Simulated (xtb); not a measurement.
propane (C3H8), singlet, from a rough starting geometry.

Input for xtb:
```
$ xtb mol.xyz --gfn 2 --opt vtight --json

# file mol.xyz
11

C     -0.02421935    -0.00230794     0.62485099
C      0.00917238     1.24670404    -0.23851131
C     -0.02256660    -1.22643629    -0.24927492
H     -0.89588397    -0.04915662     1.29641999
H      0.87149894     0.02128741     1.31547560
H      0.00104581     2.11848686     0.42545309
H      0.00293289    -2.20489278     0.35320495
H      0.88432331     1.34795755    -0.86731926
H     -0.91286368     1.35060354    -0.86455805
H     -0.89579027    -1.22771946    -0.87427863
H      0.87767946    -1.31643998    -0.89617016
```

Task: What does this run give for the HOMO-LUMO gap, dipole moment, total energy at the end of the optimisation?

Result: 
```
Quantity                                          Result
-------------------------------------------  -----------
HOMO-LUMO gap                                   14.58 eV
dipole moment                                     0.02 D
total energy at the end of the optimisation  -10.5008 Eh
```
